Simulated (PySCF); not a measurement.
Compound: C4H6S2Si.
SMILES: `[SiH3]Sc1cccs1`

Torsions of this conformer, `[SiH3:1][S:2][c:3]1[cH:4][cH:5][cH:6][s:7]1`: Si1–S2–C3–C4 -176°.

The closed-shell ground state was solved at several levels (PySCF, density fitting, gas phase, non-relativistic). One conformer (not necessarily the lowest) at the GFN2-xTB geometry, without solvent, vibrations or thermal averaging.

| level | basis functions | total energy (Eh) | HOMO (eV) | LUMO (eV) | gap (eV) | dipole (D) |
| --- | --- | --- | --- | --- | --- | --- |
| PBE0/pcSseg-1 | 170 | -1241.2523 | -6.14 | -0.52 | 5.62 | 1.10 |
| wB97X-D/def2-SVPD | 206 | -1241.4008 | -7.87 | 1.10 | 8.97 | 1.01 |

(1) Estimate the row for PBE0/def2-SVPD, a basis of 206 functions; the other rows only guide the guess.

(2) Over all these levels, which gives the widest orbital gap and which the narrowest?

(3) How far do the dipole and the HOMO energy spread over the levels?

## Answers

(1) Total energy -1240.8865 Eh, HOMO -6.15 eV, LUMO -0.60 eV, gap 5.55 eV, dipole 0.95 D.

(2) wB97X-D/def2-SVPD (range-separated hybrid) has the widest, 8.97 eV, and PBE0/def2-SVPD (global hybrid, 25 % exact exchange) the narrowest, 5.55 eV. The two share the basis. From the narrowest to the widest the HOMO moves by -1.72 eV and the LUMO by +1.70 eV.

(3) The dipole runs from 0.95 to 1.10 D (mean 1.02 D) and the HOMO from -7.87 to -6.14 eV.

The pairwise dispersion term of wB97X-D wasn't added to the energies; at a given geometry it leaves orbitals and properties as they are.

Wall times with 13 atoms in the input: PBE0/pcSseg-1 NMR shielding, 26 s on one thread of Arm Neoverse V2; TDDFT PBE0/def2-SVPD, 34 s on one thread of Arm Neoverse V2; TDDFT wB97X-D/def2-SVPD, 40 s on one thread (processor not recorded). Each time covers all that its run computed. Some hosts were shared, so the times are rough.
